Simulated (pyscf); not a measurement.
A first-order saddle from PySCF, ωB97X-D3(BJ)/def2-SVP:

```xyz
7

B     -1.4000    -0.6538    -0.1707
Si    -0.1724     0.7384    -0.5289
H     -0.3867    -1.3736    -0.1191
H     -2.3787    -1.1514    -0.6608
H     -1.5682    -0.0664     0.9130
H     -0.1200     2.0297     0.2312
H      1.2459     0.5180    -0.9620
```
Charge 0, spin multiplicity 1.

Surface: singlet, charge 0. Lowest wavenumbers (cm⁻¹): 552i, 282, 597, 614, 725.

Which two sides does it connect, and which bonds change?

H₂B–SiH₃ (SMILES B[SiH3]) <-> H₂B–SiH₃ (SMILES B[SiH3]), a swap of two H atoms between B and Si. Net change between the open forms, from left to right: B–H, H–Si broken and B–H, H–Si formed. The saddle itself exchanges only one Si–H bond for another. At CCSD(T)/def2-TZVPP + ΔMP2(QZVPP) it lies +19.0 kcal/mol from the left side and +19.0 kcal/mol from the right (each side at its lowest minimum found). On the reactant side the descent ends in an isomer with one H bridging B and Si, 4.8 kcal/mol over the lowest minimum found and 14.6 kcal/mol under the saddle at ωB97X-D3(BJ). On the product side the descent ends in the same kind of H-bridged isomer, 4.8 kcal/mol over the lowest minimum found and 14.6 kcal/mol under the saddle at ωB97X-D3(BJ). What is counted as formed (B–H) is already present in the reactant side's bridge; forming that bridge from open H₂B–SiH₃ is a step of its own. What is counted as broken (B–H) persists in the product side's bridge; opening that bridge is a step of its own. This is the saddle that the search found; another between the same sides may lie lower. The CCSD(T) − MP2 part came from the unnamed code, without density fitting, on the same reference.
